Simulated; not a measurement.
Reaction (ligand exchange at the Al–Se bond): `[CH3][Al]([OH])[Se][GaH2]` + CH₃OH → `C[O][Al]([CH3])[OH]` + `[GaH2][SeH]`

Calculated with an electronic-structure code (gas phase, PBE0-D4/def2-TZVP geometries, no zero-point term in ΔE). CCSD(T)/CBS is the MP2 limit (def2-TZVPP, def2-QZVPP) plus CCSD(T) − MP2 in def2-TZVPP, frozen cores. This one scheme is used for every species. Functionals use def2-TZVPP. B3LYP here is the variant with VWN-RPA as its local correlation; programs differ in this. HSE06 is defined as in plane-wave codes. For Ga, Se outer-core shells are correlated without core-valence functions, which leaves a few kJ/mol of doubt a bond. Scalar relativity is left out up to krypton. One conformer a species, not always the lowest. Close contacts that the SMILES don't draw, and that count in the energies: Ga···O 2.10 Å in `[CH3][Al]([OH])[Se][GaH2]`.

`[CH3][Al]([OH])[Se][GaH2]`:

Cartesian coordinates in Å:
```
C -0.598 1.347 -1.830
Al -0.453 0.023 -0.426
O 0.892 0.081 0.710
Se -1.547 -1.786 0.351
Ga 0.372 -1.595 1.870
H 0.291 1.346 -2.467
H -0.700 2.353 -1.413
H -1.466 1.157 -2.465
H 1.643 0.665 0.814
H 1.531 -2.611 1.586
H 0.035 -0.979 3.271
```

CH₃OH:

```xyz
6

C     0.013    0.267   -0.236
O    -0.319   -1.009    0.262
H    -0.390    0.330   -1.247
H     1.097    0.425   -0.291
H    -0.430    1.076    0.359
H     0.028   -1.089    1.152
```

`C[O][Al]([CH3])[OH]`:

```xyz
12

C    -1.756   -1.115   -0.018
O    -0.589   -0.901    0.715
Al    0.760    0.101    0.531
C     0.970    1.324   -0.958
O     1.965    0.006    1.719
H    -2.637   -0.896    0.596
H    -1.812   -0.490   -0.920
H    -1.821   -2.162   -0.333
H     0.143    2.039   -1.006
H     1.900    1.891   -0.878
H     0.982    0.791   -1.913
H     1.896   -0.587    2.466
```

`[GaH2][SeH]`:

Z-matrix (Å, degrees):
```
Ga
Se 1 2.322
H 1 1.560 2 118.4
H 1 1.560 2 115.1 3 -180.0
H 2 1.468 1 93.6 3 -0.0
```

**Question.** Is it downhill or uphill in electronic energy at CCSD(T)/CBS, and by how much? (Best estimate.)

**Answer.** The program gave: Uphill: ΔE = +26.5 kJ/mol.

**Question.** What do these levels give: B97M-V, PBE0-D4, r2SCANh-D4, HSE06-D4, PBE-QIDH, r2SCAN, B3LYP, r2SCAN0, HSE06, CCSD(T)/def2-SVP, HF/def2-TZVPP, HF/CBS(def2)? (Estimate.)

**Answer.** Computed: B97M-V 17.5, PBE0-D4 31.2, r2SCANh-D4 26.0, HSE06-D4 31.3, PBE-QIDH 33.8, r2SCAN 22.7, B3LYP 1.3, r2SCAN0 27.9, HSE06 26.9, CCSD(T)/def2-SVP 26.5, HF/def2-TZVPP 9.2, HF/CBS(def2) 5.8 kJ/mol.

Largest T1 diagnostic among the species: 0.012.

From BLYP to BHLYP (50 % exact exchange), in def2-TZVPP and without D4, ΔE moves by +17.5 kJ/mol. Leaving LDA and LC-ωPBE aside and taking each functional with its dispersion term where it has one, the values, not all of them listed here, spread over 31.9 kJ/mol, from BLYP-D4 to PBE-QIDH. LDA lies +12.7 kJ/mol from PBE without D4.

Wall-clock times of runs on species here (5 to 12 atoms): BLYP-D4/def2-TZVPP single point (4 runs), 1.2 to 7 s each on 2 to 4 threads, plus one NVIDIA H100 GPU for one of the runs; r2SCANh-D4/def2-TZVPP single point (4 runs), 2.2 to 5 s each on 2 to 4 threads, plus one NVIDIA H100 GPU for one of the runs; MP2/def2-QZVPP single point (3 runs), 9 to 17 s each on 2 to 4 threads, plus one NVIDIA H100 GPU for one of the runs; PBE0-D4/def2-TZVP vibrational analysis (4 runs), 29 s to 3.2 min each on 2 to 4 threads, plus one NVIDIA H100 GPU for one of the runs. They ran on AMD EPYC 7R13 or Arm Neoverse V2 (where recorded). Some hosts and some GPUs were shared, so the times are rough. The program was a development build.
